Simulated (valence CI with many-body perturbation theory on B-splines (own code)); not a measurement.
# Ds⁹⁵⁺: calculated level list

Computed by valence CI with perturbative core correlation (CI+MBPT): five valence electrons over a frozen Dirac-Fock core [Ne], a basis of 11 s, 11 p, 10 d, 8 f, 5 g, 2 h functions for each j, with the one-electron correlation potential Σ1 (screened to all orders), the two-electron term Σ2, the three-electron term Σ3, Breit, model QED; selected single and double excitations, second order for the rest, scaled by the run's own slope (own B-spline code, finite nucleus).

No measured spectrum was set against this ion. As an estimate, large intervals hold to a few tenths of a per cent, small ones and those within an open d or f shell to about a per cent. Among the levels kept, up to 3900 cm⁻¹ of a level comes from second order outside the variational space, and about a tenth of that is noise between levels of different J, which matters for small intervals.

Levels 1 to 45 of 182, with energies above the lowest level, (3s^2 3p1/2^2 3p3/2) J=3/2. "Leading %" is the weight of the configuration and term that name the level; weights of strongly mixed levels are sums over their largest components and can fall short. In the jj column 3d3/2^4 stands for four electrons in 3d with j = 3/2. Lifetimes count E1, E2, E3, M1 and M2 decay at the calculated energies, and are blank where another channel may lead or the interval is too uncertain; long ones can be off by a factor of two.

| No. | Configuration | Term | J | E (× 10³ cm⁻¹) | Leading % | Leading jj | Second component | Lifetime |
| --- | --- | --- | --- | --- | --- | --- | --- | --- |
| 1 | 3s2 3p3 | 2P° | 3/2 | 0.00 | 50 | 3s^2 3p1/2^2 3p3/2 (100 %) | 28 % 3s2 3p3 2D° |  |
| 2 | 3s2 3p2 3d | 2D | 3/2 | 3118.0 | 44 | 3s^2 3p1/2^2 3d3/2 (100 %) | 32 % 3s2 3p2 3d 4F | 30.8 ps |
| 3 | 3s2 3p2 3d | 2D | 5/2 | 7350.2 | 37 | 3s^2 3p1/2^2 3d5/2 (100 %) | 18 % 3s2 3p2 3d 4D | 348 fs |
| 4 | 3s2 3p3 | 4S° | 3/2 | 21511 | 55 | 3s^2 3p1/2 3p3/2^2 (100 %) | 44 % 3s2 3p3 2D° | 6.35 ps |
| 5 | 3s2 3p3 | 2D° | 5/2 | 21639 | 100 | 3s^2 3p1/2 3p3/2^2 (100 %) |  | 9.55 ps |
| 6 | 3s2 3p3 | 2P° | 1/2 | 21859 | 100 | 3s^2 3p1/2 3p3/2^2 (100 %) |  | 9.94 ps |
| 7 | 3s 3p4 | 4P | 5/2 | 24205 | 62 | 3s 3p1/2^2 3p3/2^2 (92 %) | 30 % 3s 3p4 2D | 70.3 fs |
| 8 | 3s2 3p2 3d | 4F | 3/2 | 24461 | 24 | 3s^2 3p1/2 3p3/2 3d3/2 (63 %) | 20 % 3s 3p4 2P | 80.0 fs |
| 9 | 3s2 3p2 3d | 4F | 5/2 | 24553 | 47 | 3s^2 3p1/2 3p3/2 3d3/2 (97 %) | 41 % 3s2 3p2 3d 2F | 6.84 ps |
| 10 | 3s2 3p2 3d | 4D | 1/2 | 24570 | 38 | 3s^2 3p1/2 3p3/2 3d3/2 (57 %) | 28 % 3s 3p4 2S | 71.4 fs |
| 11 | 3s2 3p2 3d | 4D | 1/2 | 24641 | 42 | 3s^2 3p1/2 3p3/2 3d3/2 (65 %) | 23 % 3s 3p4 2S | 198 fs |
| 12 | 3s2 3p2 3d | 4D | 3/2 | 24655 | 22 | 3s^2 3p1/2 3p3/2 3d3/2 (75 %) | 22 % 3s2 3p2 3d 2D | 60.8 fs |
| 13 | 3s2 3p2 3d | 2G | 7/2 | 24694 | 58 | 3s^2 3p1/2 3p3/2 3d3/2 (100 %) | 25 % 3s2 3p2 3d 2F | 47.6 ps |
| 14 | 3s2 3p2 3d | 2D | 5/2 | 25174 | 37 | 3s^2 3p1/2 3p3/2 3d3/2 (95 %) | 24 % 3s2 3p2 3d 2F | 6.65 fs |
| 15 | 3s2 3p2 3d | 2P | 1/2 | 25385 | 31 | 3s^2 3p1/2 3p3/2 3d3/2 (77 %) | 25 % 3s2 3p2 3d 4P | 4.42 fs |
| 16 | 3s2 3p2 3d | 2D | 3/2 | 25452 | 22 | 3s^2 3p1/2 3p3/2 3d3/2 (62 %) | 21 % 3s 3p4 2P | 2.94 fs |
| 17 | 3s 3p3 3d | 4D° | 5/2 | 27276 | 28 | 3s 3p1/2^2 3p3/2 3d3/2 (97 %) | 15 % 3s 3p3 3d 6D° | 1.68 ps |
| 18 | 3s 3p3 3d | 4D° | 3/2 | 27296 | 29 | 3s 3p1/2^2 3p3/2 3d3/2 (97 %) | 17 % 3s 3p3 3d 6D° | 321 fs |
| 19 | 3s 3p3 3d | 4P° | 1/2 | 27345 | 47 | 3s 3p1/2^2 3p3/2 3d3/2 (99 %) | 23 % 3s 3p3 3d 6D° | 1.64 ps |
| 20 | 3s 3p3 3d | 2F° | 7/2 | 27430 | 28 | 3s 3p1/2^2 3p3/2 3d3/2 (99 %) | 21 % 3s 3p3 3d 4F° | 2.81 ps |
| 21 | 3s 3p3 3d | 2D° | 3/2 | 27621 | 19 | 3s 3p1/2^2 3p3/2 3d3/2 (79 %) | 11 % 3s 3p3 3d 4D° | 58.4 fs |
| 22 | 3s2 3p 3d2 | 4G° | 5/2 | 27630 | 32 | 3s^2 3p1/2 3d3/2^2 (63 %) | 24 % 3s2 3p 3d2 2F° | 113 fs |
| 23 | 3s 3p3 3d | 4D° | 1/2 | 27796 | 36 | 3s 3p1/2^2 3p3/2 3d3/2 (78 %) | 25 % 3s 3p3 3d 2P° | 23.1 fs |
| 24 | 3s 3p3 3d | 2F° | 5/2 | 28006 | 20 | 3s 3p1/2^2 3p3/2 3d3/2 (66 %) | 17 % 3s2 3p 3d2 4G° | 5.81 fs |
| 25 | 3s2 3p 3d2 | 2P° | 1/2 | 28541 | 39 | 3s^2 3p1/2 3d3/2^2 (77 %) | 27 % 3s2 3p 3d2 4D° | 4.62 fs |
| 26 | 3s2 3p2 3d | 4D | 7/2 | 28606 | 49 | 3s^2 3p1/2 3p3/2 3d5/2 (100 %) | 36 % 3s2 3p2 3d 4F | 10.1 ps |
| 27 | 3s2 3p 3d2 | 2D° | 3/2 | 28634 | 33 | 3s^2 3p1/2 3d3/2^2 (77 %) | 24 % 3s2 3p 3d2 4F° | 2.99 fs |
| 28 | 3s2 3p2 3d | 2G | 9/2 | 28754 | 66 | 3s^2 3p1/2 3p3/2 3d5/2 (100 %) | 34 % 3s2 3p2 3d 4F | 79.4 ps |
| 29 | 3s2 3p2 3d | 2P | 3/2 | 28795 | 48 | 3s^2 3p1/2 3p3/2 3d5/2 (100 %) | 22 % 3s2 3p2 3d 4P | 418 fs |
| 30 | 3s2 3p2 3d | 2F | 5/2 | 28841 | 41 | 3s^2 3p1/2 3p3/2 3d5/2 (100 %) | 24 % 3s2 3p2 3d 2D | 479 fs |
| 31 | 3s2 3p2 3d | 4P | 5/2 | 29031 | 42 | 3s^2 3p1/2 3p3/2 3d5/2 (99 %) | 38 % 3s2 3p2 3d 2D | 179 fs |
| 32 | 3s2 3p2 3d | 2F | 7/2 | 29091 | 70 | 3s^2 3p1/2 3p3/2 3d5/2 (100 %) | 17 % 3s2 3p2 3d 4F | 206 fs |
| 33 | 3s2 3p2 3d | 2D | 3/2 | 29217 | 59 | 3s^2 3p1/2 3p3/2 3d5/2 (100 %) | 23 % 3s2 3p2 3d 2P | 291 fs |
| 34 | 3s2 3p2 3d | 2P | 1/2 | 29242 | 54 | 3s^2 3p1/2 3p3/2 3d5/2 (99 %) | 39 % 3s2 3p2 3d 2S | 236 fs |
| 35 | 3s 3p2 3d2 | 4F | 3/2 | 30490 | 44 | 3s 3p1/2^2 3d3/2^2 (100 %) | 22 % 3s 3p2 3d2 6G | 4.60 ps |
| 36 | 3s 3p2 3d2 | 4F | 5/2 | 30633 | 21 | 3s 3p1/2^2 3d3/2^2 (100 %) | 11 % 3s 3p2 3d2 2F | 2.66 ps |
| 37 | 3s 3p2 3d2 | 4P | 1/2 | 30937 | 42 | 3s 3p1/2^2 3d3/2^2 (99 %) | 18 % 3s 3p2 3d2 2P | 3.68 ps |
| 38 | 3s 3p3 3d | 4F° | 9/2 | 31289 | 52 | 3s 3p1/2^2 3p3/2 3d5/2 (99 %) | 24 % 3s 3p3 3d 6D° | 8.88 ps |
| 39 | 3s 3p3 3d | 2D° | 5/2 | 31542 | 29 | 3s 3p1/2^2 3p3/2 3d5/2 (97 %) | 21 % 3s 3p3 3d 4D° | 79.0 fs |
| 40 | 3s 3p3 3d | 4D° | 7/2 | 31634 | 33 | 3s 3p1/2^2 3p3/2 3d5/2 (94 %) | 26 % 3s 3p3 3d 2F° | 210 fs |
| 41 | 3s 3p3 3d | 2D° | 3/2 | 31701 | 35 | 3s 3p1/2^2 3p3/2 3d5/2 (93 %) | 15 % 3s 3p3 3d 4D° | 100 fs |
| 42 | 3s 3p3 3d | 2F° | 7/2 | 31789 | 24 | 3s 3p1/2^2 3p3/2 3d5/2 (76 %) | 16 % 3s 3p3 3d 4D° | 27.3 fs |
| 43 | 3s2 3p 3d2 | 4F° | 5/2 | 31904 | 26 | 3s^2 3p1/2 3d3/2 3d5/2 (75 %) | 15 % 3s2 3p 3d2 4D° | 211 fs |
| 44 | 3s2 3p 3d2 | 4G° | 7/2 | 31920 | 44 | 3s^2 3p1/2 3d3/2 3d5/2 (90 %) | 14 % 3s2 3p 3d2 2G° | 143 fs |
| 45 | 3s 3p3 3d | 2P° | 1/2 | 31989 | 32 | 3s 3p1/2^2 3p3/2 3d5/2 (79 %) | 18 % 3s 3p3 3d 4D° | 283 fs |

The ionisation energy to 3s2 3p2 3P_0 of the next ion comes out as 15463 eV (NIST: 15500 ± 400 eV (theoretical)). All 182 levels together are meant to be complete up to 55464 × 10³ cm⁻¹.

Cost: the run behind this needed 2.6 min of wall time on one thread of Arm Neoverse V2. The host was shared, so the time is rough.
